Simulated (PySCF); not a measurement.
Al2(mu-OMe)2(H)4 (C2H10Al2O2), SMILES [O]([AlH2])C.C[O][AlH2] (of the two monomers; the molecule is their bridged dimer), neutral, multiplicity 1. Atoms are numbered in the order given.

```xyz
16

Al     0.0000     0.0000     1.4258
Al     0.0000     0.0000    -1.4258
O     -1.1984    -0.1654     0.0000
C     -2.6078     0.0198     0.0000
H     -2.9157     0.5880     0.8922
H     -3.1222    -0.9545     0.0000
H     -2.9157     0.5880    -0.8922
H     -0.3064     1.3490     2.2025
H      0.3064    -1.3490     2.2025
O      1.1984     0.1654     0.0000
C      2.6078    -0.0198     0.0000
H      2.9157    -0.5880    -0.8922
H      2.9157    -0.5880     0.8922
H      3.1222     0.9545     0.0000
H     -0.3064     1.3490    -2.2025
H      0.3064    -1.3490    -2.2025
```

Coordinates come from a B3LYP-D3(BJ)/def2-SVP optimisation. The isomer is the one that the SMILES or the coordinates give; other isomers of the formula were not compared.

These are M06-2X/def2-TZVP run with PySCF values and carry that method's errors.

Symmetry labels are those of the subgroup C2h that the program uses (full group C2h).

Question: List the valence orbital energies around the gap with their symmetry. (An estimate is asked for; the answer gives what the named calculation found.)

Answer: 
```
orbital  symmetry  energy (eV)
-------  --------  -----------
HOMO−7         Au       -12.54
HOMO−6         Bg       -11.58
HOMO−5         Bu       -11.43
HOMO−4         Ag       -11.35
HOMO−3         Ag       -10.68
HOMO−2         Au       -10.34
HOMO−1         Bg        -9.19
HOMO           Bu        -8.85
LUMO           Bu         0.11
LUMO+1         Bg         1.27
LUMO+2         Ag         1.38
LUMO+3         Ag         1.89
```
